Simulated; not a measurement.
Values are calculated unless marked as measured or tabulated.
The nuclear charge of neutral neptunium is varied continuously with 93 electrons held in [Rn] 5f4 6d1 7s2. Level of theory: scalar-relativistic Kohn-Sham, r2SCAN, spin-polarised, spherical densities, finite nucleus; open shells are filled with parallel spins first (spin-orbit coupling, left out, can overturn this in heavy ions); meta-GGA in the generalised Kohn-Sham scheme; Fermi nuclear charge, rms radius 5.7436 fm (a radial shooting solver on a logarithmic mesh with Libxc functionals). By the Hellmann-Feynman theorem dE/dZ = E(electron-nucleus)/Z, the electronic potential at the nucleus (averaged over a nucleus of fixed radius). The scalar-relativistic energy here is not variational (the density holds large components alone), so the two differ by a part that grows with Z.

Z,E (hartree),E(electron-nucleus)/Z (hartree),HOMO,e(HOMO) (eV),<r> HOMO (bohr)
92.8,-28593.3077,-780.749,6d,-1.453,3.284
93,-28751.7938,-783.607,6d,-2.717,3.106
93.2,-28910.8703,-786.469,6d,-4.094,2.965
93.4,-29070.5381,-789.336,6d,-5.570,2.849
93.6,-29230.7983,-792.207,6d,-7.136,2.750
93.8,-29391.6522,-795.084,6d,-8.783,2.664
94,-29553.1010,-797.967,7s,-10.368,3.603

The central difference of E at Z = 93 is -793.906 hartree, to compare with the third column; the second derivative is -14.8 hartree.

Timing: 7 timed runs behind this took 0.28 to 0.31 s of wall time each (median 0.3 s), on one thread (processor not recorded).
